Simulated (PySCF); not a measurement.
C4H3NO, SMILES N#CC1=CCO1.

The structure is a stationary point at B3LYP-D3(BJ)/def2-SVP. The structure was generated by enumeration, and PubChem lists no compound with its InChIKey, so it may never have been made.

Computed with B3LYP-D3(BJ)/def2-SVP in PySCF.

No scaling factor is applied to the harmonic values.

Computed harmonic wavenumbers and intensities:
```
mode  ν (cm⁻¹)  IR (km/mol)  Raman (Å⁴/amu)  depolarisation  moving atoms (share of kinetic energy)
----  --------  -----------  --------------  --------------  --------------------------------------
1          175          0.3             0.1            0.75                  C 50 %, N 23 %, H 21 %
2          188          1.7             2.3            0.73                  C 40 %, N 38 %, O 16 %
3          417         22.3             0.7            0.75          C 59 %, H 19 %, O 11 %, N 11 %
4          565          6.2             1.4            0.71                          C 75 %, O 15 %
5          615          0.1             7.5            0.27                  C 48 %, N 33 %, O 11 %
6          663          3.4             3.0            0.75                          C 62 %, H 29 %
7          711         26.2             5.0            0.75                          H 67 %, C 32 %
8          923         37.1            10.3            0.70                  H 42 %, C 36 %, O 22 %
9          933         13.2             0.9            0.69                  C 52 %, O 29 %, H 18 %
10         978          5.6             4.1            0.75                          H 55 %, C 42 %
11        1051         14.5             8.9            0.59                          C 54 %, O 36 %
12        1106          0.1             7.0            0.75                                  H 89 %
13        1160         51.6             1.7            0.74                          H 55 %, C 40 %
14        1217         13.2             6.4            0.22                          C 62 %, H 34 %
15        1316         43.5            20.2            0.45                  C 50 %, H 35 %, O 13 %
16        1451          6.9            34.6            0.50                          H 87 %, C 12 %
17        1666          7.9            96.8            0.22                                  C 93 %
18        2370          7.5           270.0            0.29                          C 63 %, N 37 %
19        3068         11.1           230.9            0.15                                  H 95 %
20        3136          5.5           122.0            0.75                          H 90 %, C 10 %
21        3294          3.3            79.7            0.30                          H 90 %, C 10 %
```
